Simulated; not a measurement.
`CO[Si](F)(Cl)Cl` + HCl → `F[Si](Cl)(Cl)Cl` + CH₃OH at 500 K and 1 bar (ligand exchange at the Si–O bond).

Calculated with an electronic-structure code (gas phase, PBE0-D4/def2-TZVP geometries, no zero-point term in ΔE). CCSD(T)/CBS is the MP2 limit (def2-TZVPP, def2-QZVPP) plus CCSD(T) − MP2 in def2-TZVPP, frozen cores. This one scheme is used for every species. One conformer a species, not always the lowest.

| species | CCSD(T)/CBS energy (Eh) | H − E (kJ/mol) | S (J/(mol·K)) |
| --- | --- | --- | --- |
| `CO[Si](F)(Cl)Cl` | -1423.67729 | 179.6 | 444.8 |
| HCl | -460.38127 | 32.5 | 201.9 |
| `F[Si](Cl)(Cl)Cl` | -1768.43208 | 59.9 | 379.3 |
| CH₃OH | -115.61712 | 157.0 | 265.4 |

H − E and S are ideal-gas, rigid-rotor, harmonic terms from PBE0-D4/def2-TZVP, for one conformer and one mirror image of each species. 1 Eh = 2625.50 kJ/mol, R = 8.31446 J/(mol·K).

Problem. By hand: ΔE, ΔH, ΔS and ΔG.

Solution. ΔE = (-1768.43208) + (-115.61712) − (-1423.67729) − (-460.38127) = 0.00936 Eh = 24.6 kJ/mol. Δ(H − E) = 59.9 + 157.0 − 179.6 − 32.5 = 4.8, so ΔH = 29.4 kJ/mol. ΔS = 379.3 + 265.4 − 444.8 − 201.9 = -2.0 J/(mol·K). ΔG = 29.4 − 500 × (-2.0)/1000 = 30.4 kJ/mol.

Problem. By hand: the equilibrium constant, and the temperature at which ΔG would vanish if ΔH and ΔS stayed fixed.

Solution. log₁₀ K = −ΔG/(RT ln 10) = -3.2. ΔH and −TΔS have one sign here, so there is no such temperature.

The number of gas molecules stays the same, so ΔS is small and ΔH decides. A doubt of 5 kJ/mol in ΔE shifts log₁₀ K by 0.5 here. Other conformers and mirror images would add mixing entropy, several J/(mol·K) or more a flexible species. Modes under 60 cm⁻¹, often nearly free rotors, make the harmonic entropy too high. These are equilibria of isolated gas molecules and say nothing of rates. Largest T1 diagnostic: 0.010 (customary marks: 0.02 for closed shells, 0.045 for open ones).

ΔS is within the doubt of such terms, so its sign, and with it that verdict, could turn.

Wall times of runs on species here (2 to 9 atoms): PBE0-D4/def2-TZVPP single point (4 runs), 0.2 to 2.7 s each on 2 to 4 threads; PBE0-D4/def2-TZVP relaxation (4 runs), 0.65 to 23 s each on 2 to 4 threads; MP2/def2-QZVPP single point (2 runs), 9.5 to 14 s each on 4 threads; CCSD(T)/def2-TZVPP single point (4 runs), 0.25 to 55 s each on 2 to 4 threads; PBE0-D4/def2-TZVP vibrational analysis (4 runs), 1.5 s to 1.7 min each on 2 to 4 threads; CCSD(T)/def2-QZVPP single point (2 runs), 0.95 to 87 s each on 2 threads. The processor was Intel Xeon Platinum 8488C (where recorded). Some hosts were shared with other jobs. The program was a development build.
